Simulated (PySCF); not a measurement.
One of the candidates below gave these computed data.

All candidates are C3H8OSSi2.

* UV, first state: lowest singlet excitation: 4.09 eV (303 nm, f = 0.001) [TDDFT PBE0/def2-SVPD]
* 13C NMR: chemical shifts (computed TMS as zero) by class: 162.9 (1 C), 113.7 (1 C), 57.8 (1 C) ppm [GIAO PBE0/pcSseg-1]
* Dipole: 1.30 D [PBE0/def2-SVPD]
* NMR, other nuclei: isotropic shieldings of nuclei other than C and H, by class: 219 (1 O), 411 (1 Si), 419 (1 Si), 632 (1 S) ppm [GIAO PBE0/pcSseg-1]
* UV, strongest line: among the 8 lowest singlet transitions: S6 at 5.75 eV (216 nm, f = 0.079) [TDDFT PBE0/def2-SVPD]
* Triplet: lowest triplet excitation (Tamm–Dancoff): 3.31 eV [TDA PBE0/def2-SVPD]
* Rotational structure: rotational constants A, B, C: 2.452, 1.087, 0.770 GHz [GFN2-xTB]

Gas-phase values; electronic properties from PySCF, density fitting. Levels stand in brackets. Geometry: GFN2-xTB, one conformer, isolated molecule. NMR values are class means; diastereotopic atoms form classes of their own.

Task: Which candidate is it?
A. `S=C1C[SiH2]C[SiH2]O1`
B. `C=C(C=O)[SiH2]S[SiH3]`
C. `COC1=CS[SiH2][SiH2]1`
D. `[SiH3][C@@H]1CC(=S)O[SiH2]1`

Result: C. It is `COC1=CS[SiH2][SiH2]1`. Numbering: `[CH3:1][O:2][C:3]1=[CH:4][S:5][SiH2:6][SiH2:7]1`. Its formula, C3H8OSSi2, gives 2 degrees of unsaturation: 1 ring and 1 π bond in the structure found. 3 carbons fall into 3 classes; from least to most shielded: vinylic carbon bearing oxygen [C3] (162.9 ppm), alkene CH carbon [C4] (113.7 ppm), methoxy carbon [C1] (57.8 ppm). The other shieldings belong to: 219 ppm, ether oxygen [O2]; 411 ppm, SiH2 silicon [Si6]; 419 ppm, SiH2 silicon [Si7]; 632 ppm, sulfur bonded to C and Si [S5]. The optimised geometry has point group Cs and is an asymmetric top.

The others, at the same levels:
- `S=C1C[SiH2]C[SiH2]O1` fails: its computed 13C shifts are 228.5 (1 C), 39.2 (1 C), -11.6 (1 C) ppm, rotational constant A is 2.175 GHz (against 2.452 GHz) and smallest rotational constant is 0.874 GHz (against 0.770 GHz).
- `[SiH3][C@@H]1CC(=S)O[SiH2]1` fails: its computed 13C shifts are 231.1 (1 C), 48.3 (1 C), 3.1 (1 C) ppm, rotational constant A is 2.273 GHz (against 2.452 GHz) and smallest rotational constant is 0.821 GHz (against 0.770 GHz).
- `C=C(C=O)[SiH2]S[SiH3]` fails: its computed 13C shifts are 202.3 (1 C), 157.9 (1 C), 153.9 (1 C) ppm, rotational constant A is 3.512 GHz (against 2.452 GHz) and smallest rotational constant is 0.589 GHz (against 0.770 GHz).

Each candidate is one conformer, not necessarily the lowest. Dipoles, sizes and rotational constants follow the conformer. The torsions of the flexible species, by atom-mapped SMILES:
- `[CH3:1][O:2][C:3]1=[CH:4][S:5][SiH2:6][SiH2:7]1`: C1–O2–C3–C4 0°
- `[CH2:1]=[C:2]([CH:3]=[O:4])[SiH2:5][S:6][SiH3:7]`: C1–C2–C3–O4 180°, C1–C2–Si5–S6 0°, C2–Si5–S6–Si7 180°

The conformers of `S=C1C[SiH2]C[SiH2]O1` and `[SiH3][C@@H]1CC(=S)O[SiH2]1` aren't listed.

Cost: 8 timed runs behind this (inputs of 15 atoms) took 54 s to 2.9 min of wall time each (median 75 s), on one thread of Arm Neoverse N1 or Intel Xeon at 2.5 GHz. For example: PBE0/pcSseg-1 NMR shielding (4 runs), 54 s to 1.8 min each; TDDFT PBE0/def2-SVPD, 77 s. This isn't a like-for-like benchmark. The hosts were shared with other jobs, which can slow a run.
